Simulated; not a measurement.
Input (RPA@PBE/def2-QZVPP):
A basis named .json is the Basis Set Exchange file of that set.

Input:
```yaml
crystal:
  periodic: [false, false, false]
  atoms:
    - {symbol: Cu, position_ang: [-0.00000000, -0.00000000, -0.41954120]}
    - {symbol: F, position_ang: [0.00000000, 0.00000000, 1.35185499]}
basis:
  gaussian:
    orbitals: def2-QZVPP.json
hamiltonian:
  xc: pbe
magnetization: {spin_polarized: false}
correlation: {method: rpa, electrons: outside_noble_gas}
```

Output:

```
Functional definition: PBE
integrals: 0.17 GiB planned
1060 factors; integrals over basis functions are off by at most 1.2e-3 eV
mean field: 0.71 GiB planned
mean field evaluation 1: about -47345.4192 eV, gradient 6.9e1 eV
mean field evaluation 2: about -47345.4163 eV, gradient 6.9e1 eV
mean field evaluation 4: about -47334.7490 eV, gradient 1.0e2 eV
mean field evaluation 8: about -47351.2122 eV, gradient 5.7e-1 eV
mean field evaluation 16: about -47351.2123 eV, gradient 2.4e-5 eV
mean field evaluation 32: about -47250.5577 eV, gradient 2.1e2 eV
mean field -47351.21232087 eV, -1740.1249569876 hartree, gradient 1.6e-6 eV, S^2 0.000000; 0 other end points of the search recorded, 0 dependent functions left out
10 core orbitals not correlated
reference -47304.21656859 eV, -1738.3978949462 hartree; 9, 9 occupied and 138, 138 virtual orbitals, 1060 factors
Total energy: -47333.82059567 eV, -1739.4858228748 hartree
```
